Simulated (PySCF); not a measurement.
# Computed properties of TlI, SMILES [I][Tl]

TlI, SMILES [I][Tl]. Geometry: B3LYP-D3(BJ)/def2-TZVP. The def2 effective core potentials stand for the cores of I, Tl; spin–orbit coupling is left out. All values are computed for the isolated molecule unless a solvent is named; none is compared with measurement here.

**Structure.** The optimised structure has C∞v symmetry. All 1 harmonic modes at B3LYP-D3(BJ)/def2-TZVP (PySCF) are real, so it is a minimum.

**Vibrations.** The strongest infrared lines (harmonic, unscaled, degenerate partners summed) lie at 142 cm⁻¹ (22 km/mol, I 62 %, Tl 38 %). The softest mode is at 142 cm⁻¹ and the zero-point energy is 0.2 kcal/mol.

**Electronic structure.** PBE0/def2-TZVPD (PySCF) places the frontier levels at -6.88 and -1.98 eV, a gap of 4.90 eV, and gives a dipole moment of 4.78 D and a mean polarisability of 83.0 bohr³. PBE/def2-TZVPD (PySCF) at the same geometry gives -5.87 and -2.61 eV, so its gap is 1.64 eV narrower. An orbital gap is neither the optical nor the fundamental gap.

**Excitations.** TDA-PBE0/def2-TZVPD (PySCF) has S1 at 3.76 eV (329 nm, f = 0.000, dark); the most intense of the 10 singlets computed lies at 6.06 eV (f = 0.49). Strengths of degenerate partners are summed. T1 (TDA) is at 3.36 eV, 0.40 eV under S1. TDA-PBE/def2-TZVPD (PySCF) puts S1 at 3.26 eV. No vertical singlet excitation falls in the visible range (under 3.1 eV).
